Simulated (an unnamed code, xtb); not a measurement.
Species: sum formula SiBr₂Cl₂, charge 0, multiplicity 1. SMILES: Cl[Si](Cl)(Br)Br

Atoms: Si1, Cl2, Cl3, Br4, Br5. Bonds: Si1-Cl2, Si1-Cl3, Si1-Br4, Si1-Br5.

Optimised bond lengths (Å) and angles (degrees) at several levels: GFN-FF with xtb; GFN1-xTB with xtb; wB97X-V/def2-TZVP with the unnamed code.

```tsv
coordinate	GFN-FF	GFN1-xTB	wB97X-V/def2-TZVP
Si1-Cl2	2.085	2.021	2.024
Si1-Br4	2.229	2.255	2.186
Cl2-Si1-Cl3	102.5	110.3	109.1
Cl2-Si1-Br4	107.5	109.4	109.5
```
